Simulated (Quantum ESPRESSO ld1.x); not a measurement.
Am XLVI, 50 electrons, occupied as [Kr] 4d10 4f4.

All-electron calculation, scalar-relativistic Kohn-Sham, LDA (Slater exchange, VWN5 correlation), spin-polarised, spherical densities, point nucleus; open shells are filled with parallel spins first. Program: ld1.x of Quantum ESPRESSO 7.5.

Energy parts (eV):
total: -791961.9
kinetic: 952553.5
electron-nucleus: -1919252.2
Hartree: 185725.5
exchange-correlation: -10988.6

Orbitals (lengths in bohr, moments of r in powers of bohr; <r^-3> diverges for s and p1/2):
orbital,occ.,eigenvalue (eV),<r^4>,<r^2>,<1/r>,<r^-3>
1s down,1,-127543,1.642e-07,0.0002383,130.6,-
1s up,1,-127543,1.642e-07,0.0002383,130.6,-
2s up,1,-25738.5,0.00002214,0.003546,30.77,-
2s down,1,-25738.1,0.00002213,0.003546,30.77,-
2p up,3,-21472.5,0.00002089,0.003232,25.16,54540
2p down,3,-21472.1,0.00002088,0.003231,25.17,54540
3s up,1,-8006.34,0.0007635,0.02253,11.35,-
3s down,1,-7999.24,0.0007619,0.02251,11.36,-
3p up,3,-6828.22,0.0009255,0.02440,9.794,13560
3p down,3,-6820.70,0.0009233,0.02437,9.802,13580
3d up,5,-5870.67,0.0007086,0.02029,9.048,1461
3d down,5,-5864.69,0.0007061,0.02025,9.055,1464
4s up,1,-3353.91,0.01269,0.09514,5.228,-
4s down,1,-3344.33,0.01274,0.09529,5.221,-
4p up,3,-2943.21,0.01663,0.1083,4.625,4177
4p down,3,-2934.38,0.01670,0.1085,4.618,4161
4d up,5,-2568.73,0.01811,0.1109,4.263,434.9
4d down,5,-2559.95,0.01821,0.1112,4.255,432.9
4f up,4,-2213.69,0.01435,0.09514,3.990,106.5
4f down,0,-2203.27,0.01449,0.09554,3.985,106.2
5s up,0,-1810.20,0.1206,0.2999,2.852,-
5s down,0,-1805.86,0.1214,0.3008,2.847,-
5p up,0,-1636.48,0.1568,0.3411,2.591,1673
5p down,0,-1632.63,0.1579,0.3422,2.586,1666

The highest occupied level is 4f up at -2213.7 eV. Spin moment in Bohr magnetons: 4.

The run behind this took 1.2 s of wall time on one thread (processor not recorded).
